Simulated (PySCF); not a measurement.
# Correlation energy of Au⁻ (gold, charge -1)

[Xe] 4f14 5d10 6s2, closed-shell 1S. Calculation: PySCF 2.14, in x2c-TZVPPall with one added diffuse shell each of s, p, d, f type (12s8p8d4f1g, 113 functions); scalar relativity by spin-free X2C-1e. Frozen: [Xe] 4f14; 12 electrons correlated.

| level | correlation energy (mhartree) |
| --- | --- |
| CCSD | -389.18 |
| (T) | -20.44 |
| CCSD(T) | -409.62 |

Diagnostics: T1 = 0.042, D1 = 0.1363, largest double amplitude 0.062.

Task: Is a single reference adequate?

Result: Largely. T1 is above 0.03 while the doubles stay small, so the singles mainly relax the orbitals.
